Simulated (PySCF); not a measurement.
Intended: CH$_{3}$Mg (SMILES [CH3][Mg]), doublet, at a GFN2-xTB geometry (such geometries of metal compounds can be far from the true shape) (the spin is typed, not shown lowest), CASSCF(9,7)/6-31G (PySCF).

Input for PySCF:
```python
from pyscf import gto, scf, mcscf
import numpy

mol = gto.Mole()
mol.atom = '''
    Mg   -0.69844116   -0.41544249   -0.56530309
    C     0.83911434    0.49911685    0.67916091
    H     1.38690743   -0.26111309    1.24713351
    H     0.39746036    1.20199386    1.39437093
    H     1.56224005    1.04972799    0.06716722
'''
mol.basis = '6-31g'
mol.spin = 1
mol.verbose = 4
mol.build()

mf = scf.ROHF(mol)
mf.kernel()
mc = mcscf.CASSCF(mf, 7, 10)
mc.fix_spin_(ss=0.75)
mc.kernel()
occ = numpy.linalg.eigvalsh(mc.fcisolver.make_rdm1(mc.ci, mc.ncas, mc.nelecas))[::-1]
ss = mc.fcisolver.spin_square(mc.ci, mc.ncas, mc.nelecas)[0]
print('natural occupations', occ.round(4), ' <S^2>', round(ss, 4))
```

The log (banner, timings and long lists left out):

```
initial guess = minao
damping factor = 0
level_shift factor = 0
DIIS = <class 'pyscf.scf.diis.CDIIS'>
diis_start_cycle = 1
diis_space = 8
diis_damp = 0
SCF conv_tol = 1e-09
SCF conv_tol_grad = None
SCF max_cycles = 50
direct_scf = True
direct_scf_tol = 1e-13
num. doubly occ = 10  num. singly occ = 1
Set gradient conv threshold to 3.16228e-05
init E= -239.114154426066
  HOMO = -0.113630975452442  LUMO = 0.0564903291735943  gap/eV = 4.62924
cycle= 1 E= -239.133383240297  delta_E= -0.0192  |g|= 0.134  |ddm|= 1.23
  HOMO = -0.106088596324899  LUMO = 0.0547144200389722  gap/eV = 4.37567
cycle= 2 E= -239.14857262179  delta_E= -0.0152  |g|= 0.0482  |ddm|= 0.343
  HOMO = -0.107850963603232  LUMO = 0.0561483069660236  gap/eV = 4.46265
cycle= 3 E= -239.154477374489  delta_E= -0.0059  |g|= 0.0448  |ddm|= 0.143
  HOMO = -0.10452890422931  LUMO = 0.0564034627780985  gap/eV = 4.37919
cycle= 4 E= -239.157508883572  delta_E= -0.00303  |g|= 0.0222  |ddm|= 0.101
  HOMO = -0.101460809384353  LUMO = 0.0559579997200876  gap/eV = 4.28358
cycle= 5 E= -239.159420477784  delta_E= -0.00191  |g|= 0.005  |ddm|= 0.17
  HOMO = -0.102728987734025  LUMO = 0.0563229113492292  gap/eV = 4.32802
cycle= 6 E= -239.159458207281  delta_E= -3.77e-05  |g|= 0.00233  |ddm|= 0.0311
  HOMO = -0.102407913613952  LUMO = 0.05631378873413  gap/eV = 4.31904
cycle= 7 E= -239.159470776613  delta_E= -1.26e-05  |g|= 0.000555  |ddm|= 0.0148
  HOMO = -0.102546564042963  LUMO = 0.0563006011916825  gap/eV = 4.32245
cycle= 8 E= -239.159471813917  delta_E= -1.04e-06  |g|= 0.000121  |ddm|= 0.00389
  HOMO = -0.102553630228985  LUMO = 0.0562926679924934  gap/eV = 4.32243
cycle= 9 E= -239.159471854958  delta_E= -4.1e-08  |g|= 8.72e-06  |ddm|= 0.000611
  HOMO = -0.102552009422305  LUMO = 0.0562920065502161  gap/eV = 4.32237
cycle= 10 E= -239.159471855144  delta_E= -1.85e-10  |g|= 2.06e-06  |ddm|= 4.39e-05
  HOMO = -0.102551979852866  LUMO = 0.0562920392854644  gap/eV = 4.32237
Extra cycle  E= -239.159471855149  delta_E= -5.12e-12  |g|= 9.02e-07  |ddm|= 5.57e-06
converged SCF energy = -239.159471855149
Traceback (most recent call last):
  File "input.py", line 21, in <module>
  File "site-packages/pyscf/mcscf/mc1step.py", line 870, in kernel
  File "site-packages/pyscf/mcscf/casci.py", line 875, in check_sanity
  File "site-packages/pyscf/mcscf/casci.py", line 825, in ncore
AssertionError
```

Why isn't this the intended calculation, and what should change?

The active electrons leave an odd number for the core. The run stops with an error: `AssertionError`. Mend: 9 active electrons.
```diff
 mf.kernel()
-mc = mcscf.CASSCF(mf, 7, 10)
+mc = mcscf.CASSCF(mf, 7, 9)
 mc.fix_spin_(ss=0.75)
```
The mended run converges to -239.19537 Eh.
